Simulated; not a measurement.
Valence configurations of Fr I (all share [Rn]). Calculated with a radial shooting solver on a logarithmic mesh with Libxc functionals: Dirac Kohn-Sham, LDA (Slater exchange, Perdew-Wang correlation), spin-unpolarised, spherical densities, point nucleus; open shells fill j = l - 1/2 first. Order these by energy: 6d1; 7p1; 5f0.5 7s0.5; 7s0.5 7p0.5; 5f1; 5f0.5 6d0.5; 7s1.

Answer. From the lowest, in eV above it: 7s1 0.000; 7s0.5 7p0.5 0.757; 5f0.5 7s0.5 1.433; 7p1 1.536; 6d1 1.938; 5f0.5 6d0.5 2.409; 5f1 3.275. NIST lists [Rn] 7s1 as the ground configuration; this level of theory agrees among the configurations tried. The energies are those of spherical spin-averaged densities, not of single terms.

Timing: 7 timed runs behind this needed 0.26 to 0.35 s of wall time each (median 0.3 s), on one thread (processor not recorded).
